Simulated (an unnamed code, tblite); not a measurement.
Forces on C₆H₁₆CuN₆S₂ (relaxed from a model of trans-Cu(NCS)2(en)2, whose bonding it doesn't keep) at its PBE-D4/def2-SVP geometry. Charge 0, multiplicity 2.

The xTB rows come from tblite. Single mean-field runs in def2-TZVP are fitted with def2-universal-jkfit. In the doublet geometry the species has come apart into loosely held pieces.

GFN1-xTB (tblite), largest force 2.28 eV/Å:

```xyz
31
positions Å, forces eV/Å
C     0.135    2.003    1.757    0.419    0.391   -0.820
C     0.476   -2.084   -2.069   -0.591    0.124    0.252
C     1.539   -1.937    1.402   -0.027   -0.409    0.106
C     2.413   -0.719    1.115    0.427    0.310    0.198
C    -1.759    1.380   -1.867   -0.039    0.031   -0.419
C    -2.496    1.417   -0.528   -0.301    0.318    0.363
Cu   -0.139   -0.279   -0.216   -0.471   -0.763   -0.642
N     0.661    2.481    0.796   -1.001   -1.031    1.769
N    -0.623   -1.868   -1.624    2.194   -0.085   -0.558
N     0.134   -1.489    1.411   -0.361   -0.294    0.815
N     1.939   -0.080   -0.123    0.741    0.215   -0.315
N    -0.324    1.226   -1.589    0.471    0.627   -0.346
N    -2.114    0.240    0.275   -0.671    0.002    0.562
S    -0.615    1.314    3.064    0.579    0.340   -1.208
S     2.006   -2.308   -2.610   -1.350    0.176    0.499
H    -0.072   -0.847    2.213    0.317   -0.695   -0.376
H    -0.523   -2.278    1.423    0.609    0.401    0.267
H     1.836   -2.418    2.360   -0.221    0.268   -0.345
H     1.663   -2.682    0.588   -0.111    0.311    0.337
H     2.312    0.015    1.941    0.002   -0.272   -0.366
H     3.482   -1.019    1.056   -0.449    0.125   -0.111
H     2.318   -0.552   -0.972    0.056    0.458    0.767
H     2.131    0.932   -0.122    0.276   -0.764   -0.007
H     0.070    2.019   -1.035   -0.484   -0.395   -0.738
H     0.229    1.059   -2.439   -0.515    0.440    0.450
H    -1.986    2.296   -2.456    0.210   -0.328    0.295
H    -2.083    0.500   -2.461    0.132    0.369    0.255
H    -2.189    2.319    0.039   -0.059   -0.364   -0.227
H    -3.593    1.485   -0.692    0.436   -0.202    0.084
H    -2.699   -0.580    0.071    0.113    0.739    0.215
H    -2.126    0.454    1.292   -0.331   -0.046   -0.755
```

GFN2-xTB (tblite), largest force 3.34 eV/Å:

```
C 0.828 0.743 -1.588
C -1.346 0.274 0.572
C -0.295 -0.295 0.030
C 0.302 0.353 0.045
C 0.216 -0.072 -0.333
C -0.180 0.125 0.439
Cu -0.187 -0.346 -0.348
N -1.476 -1.404 2.641
N 2.896 -0.307 -0.897
N -0.028 -0.145 0.532
N 0.576 0.103 -0.069
N 0.108 0.396 -0.150
N -0.546 0.202 0.373
S 0.647 0.542 -1.156
S -1.429 0.162 0.451
H 0.264 -0.519 -0.566
H 0.427 0.427 0.045
H -0.126 0.244 -0.390
H -0.136 0.405 0.362
H -0.031 -0.339 -0.393
H -0.465 0.106 -0.004
H -0.221 0.403 0.690
H 0.070 -0.610 -0.064
H -0.371 -0.485 -0.413
H -0.386 0.186 0.489
H 0.109 -0.343 0.294
H 0.169 0.372 0.355
H -0.035 -0.401 -0.317
H 0.463 -0.102 0.044
H 0.275 0.492 0.093
H -0.092 -0.164 -0.767
```

PBE-D4/def2-TZVP (unnamed code), largest force 0.84 eV/Å:

```
C 0.216 0.238 -0.394
C -0.423 0.070 0.185
C 0.246 -0.291 -0.001
C 0.223 0.029 0.316
C -0.261 0.010 -0.253
C -0.192 0.354 -0.006
Cu 0.019 0.003 0.035
N -0.333 -0.261 0.722
N 0.693 -0.178 -0.312
N -0.255 0.047 0.135
N 0.046 0.115 -0.237
N 0.270 0.082 0.009
N -0.069 -0.206 0.199
S 0.131 0.151 -0.200
S -0.260 0.031 0.053
H 0.079 -0.175 -0.185
H 0.174 0.169 -0.021
H -0.087 0.149 -0.244
H -0.075 0.201 0.218
H 0.021 -0.174 -0.233
H -0.292 0.073 -0.010
H -0.079 0.111 0.216
H -0.023 -0.263 0.005
H -0.129 -0.180 -0.178
H -0.156 0.030 0.188
H 0.072 -0.229 0.172
H 0.097 0.225 0.167
H -0.068 -0.247 -0.135
H 0.295 -0.047 0.037
H 0.132 0.204 0.030
H -0.010 -0.042 -0.279
```

Wall time with 31 atoms in the input: PBE-D4/def2-TZVP single point in the unnamed code, 7.5 s on one NVIDIA H100 GPU, with 2 threads of AMD EPYC 7R13. Time covers all that its run computed. The hosts and some GPUs were shared with other jobs. The unnamed code was a development build.
